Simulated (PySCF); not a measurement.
Er(CN)3 at several levels of theory

Computed with PySCF 2.14.0 (density fitting, no spin-orbit coupling) at the geometry relaxed with BP86:

```xyz
7
Er(CN)3 (singlet in the valence; each metal's 4f electrons, 11 of them, lie in its core potential, out of spins and levels)
Er    0.0000    0.0000    0.0000
C     2.3232    0.0000    0.0000
N     3.5043    0.0000    0.0000
C    -1.1616    2.0119    0.0000
N    -1.7522    3.0348    0.0000
C    -1.1616   -2.0119    0.0000
N    -1.7522   -3.0348    0.0000
```

```json
{"level": "BP86", "basis": "Er lcecp-1-SVP with ECP57, C def2-SVP, N def2-SVP", "state": "singlet", "HOMO (eV)": "-8.32", "gap (eV)": "3.94", "charge on Er1 (e)": "1.21", "population of f-type functions on Er1 (polarisation alone where 4f lies in the core)": "0.03", "dipole about the centre of mass (D)": "0.00", "largest force component (eV/Å)": "0.01"}
{"level": "r2SCAN", "basis": "the same", "state": "singlet", "HOMO (eV)": "-8.66", "gap (eV)": "4.60", "charge on Er1 (e)": "1.39", "population of f-type functions on Er1 (polarisation alone where 4f lies in the core)": "0.03", "dipole about the centre of mass (D)": "0.00", "largest force component (eV/Å)": "1.11"}
{"level": "BP86", "basis": "Er lcecp-1-TZVP with ECP57, C def2-TZVP, N def2-TZVP", "state": "singlet", "HOMO (eV)": "-8.50", "gap (eV)": "4.01", "charge on Er1 (e)": "1.56", "population of f-type functions on Er1 (polarisation alone where 4f lies in the core)": "0.02", "dipole about the centre of mass (D)": "0.00", "largest force component (eV/Å)": "0.94"}
```

In the lcecp rows the 4f levels are missing from HOMO and gap, and the state counts the valence alone.

Charges are Mulliken's, which hang on the basis. The relaxation used the grid (50, 194), these runs (75, 302) or, all-electron (x2c bases, spin-free X2C Hamiltonian), (99, 590).

Question: A further run in the first row's basis gives HOMO (eV) -8.48, gap (eV) 4.68, charge on Er1 (e) 1.53, population of f-type functions on Er1 (polarisation alone where 4f lies in the core) 0.03, dipole about the centre of mass (D) 0.00, largest force component (eV/Å) 1.22. Which level was it?
A. PBE
B. M06-L
C. PBE0

Answer: B. The others give HOMO -8.19 eV (PBE); -9.90 eV (PBE0).

In the first row's basis the gap widens with exact exchange: 3.7 to 4.7 eV for PBE, BP86, r2SCAN, M06-L (none); 6.2 eV for PBE0 (a fixed share).

A frequency check found unstable modes (1, the lowest at -19 cm⁻¹), so the relaxed geometry is a saddle point, or these are noise. An lcecp potential fixes the number of 4f electrons, so in runs with it no electron can move into or out of that shell.

Cost: 6 timed runs behind this (inputs of 7 atoms) needed 4.9 to 16 s of wall time each (median 7.7 s), on 2 threads of Intel Xeon 6975P-C (Granite Rapids). The hosts were shared with other jobs.
